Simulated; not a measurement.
Ra, 88 electrons, occupied as [Rn] 7s2.

Method: non-relativistic Kohn-Sham, PBEsol, spin-polarised, spherical densities, point nucleus; relativity is left out, which matters for an element this heavy; computed with a radial shooting solver on a logarithmic mesh with Libxc functionals.

Energy parts (Ry):
total: -46186.4452
kinetic: 46175.7201
electron-nucleus: -109652.4751
Hartree: 18090.7712
exchange-correlation: -800.4615

Orbitals (lengths in bohr, moments of r in powers of bohr; <r^-3> diverges for s and p1/2; r(max) is where P^2 peaks):
orbital  occ.  eigenvalue (Ry)   r(max)   <1/r>  <r^-3>
1s          2        -6727.837  0.01141   87.43       -
2s          2        -1154.498  0.06184   20.69       -
2p          6        -1115.112  0.04788   20.73   24470
3s          2        -285.3278   0.1677   8.106       -
3p          6        -266.2530   0.1573   8.069    5477
3d         10        -230.5974   0.1228   8.015   990.9
4s          2        -69.10451   0.3682   3.631       -
4p          6        -60.46988   0.3654   3.552    1376
4d         10        -44.41929   0.3539   3.393   226.2
4f         14        -22.34468   0.3042   3.131   55.90
5s          2        -14.28479   0.7724   1.641       -
5p          6        -11.09601   0.8012   1.547   303.9
5d         10         -5.63603   0.8784   1.332   39.66
6s          2         -2.09575    1.705  0.6835       -
6p          6         -1.26455    1.894  0.5956   44.96
6d          0         -0.19333    2.680  0.3601   2.515
7s          2         -0.22104    4.566  0.2372       -
7p          0         -0.09706    5.688  0.1853   3.408

The highest occupied level is 7s at -3.007 eV. For comparison, the ionisation energy in NIST's Atomic Spectra Database is 5.278 eV (measured). In exact Kohn-Sham theory the highest level is minus the ionisation energy, but local and semilocal functionals leave it too shallow, through self-interaction and a potential that decays too fast; potentials with the right tail come closer. Virial ratio -V/T = 2.00023.

The calculation behind this took 0.25 s on one thread (processor not recorded).
